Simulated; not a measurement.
`O[SiH](Cl)CCl` and `ClC[SiH2]Cl` differ in one atom or group.

PBE0-D4/def2-TZVP geometries, multiplicity 1. Each molecule was computed in one conformer, which needn't be the lowest.

```
                                      property  `O[SiH](Cl)CCl`
         LUMO energy (ωB97M-V/def2-TZVPP) / eV             1.76
       HOMO–LUMO gap (ωB97M-V/def2-TZVPP) / eV            12.39
           HOMO–LUMO gap (PBE/def2-TZVPP) / eV             5.84
             HOMO energy (PBE/def2-TZVPP) / eV            -7.02
size of the dipole moment (PBE/def2-TZVPP) / D             1.51
            LUMO energy (PBE0/def2-TZVPP) / eV            -0.17
```

Task: Give the same properties after the change, and the shifts. (Best estimate.)

Result: the program gave:
```
                                      property  `ClC[SiH2]Cl`  shift
         LUMO energy (ωB97M-V/def2-TZVPP) / eV           1.82   0.06
       HOMO–LUMO gap (ωB97M-V/def2-TZVPP) / eV          12.43   0.04
           HOMO–LUMO gap (PBE/def2-TZVPP) / eV           5.90   0.06
             HOMO energy (PBE/def2-TZVPP) / eV          -7.03  -0.01
size of the dipole moment (PBE/def2-TZVPP) / D           0.59  -0.92
            LUMO energy (PBE0/def2-TZVPP) / eV          -0.12   0.05
```

Dipoles are sizes alone; their direction can turn.

Positive LUMOs are unbound, so they and the gaps depend on the basis.

Wall times of runs on species here (8 to 9 atoms): PBE0-D4/def2-TZVPP single point (2 runs), 6 to 7.5 s each on 2 to 4 threads; B97M-V/def2-TZVPP single point, 16 s on 2 threads; PBE0-D4/def2-TZVP relaxation (2 runs), 47 to 55 s each on 2 to 4 threads; PBE0-D4/def2-TZVP vibrational analysis, 4 min on 2 threads. They ran on Arm Neoverse N1 or Intel Xeon Platinum 8259CL. The hosts were shared, and the program was a development build.
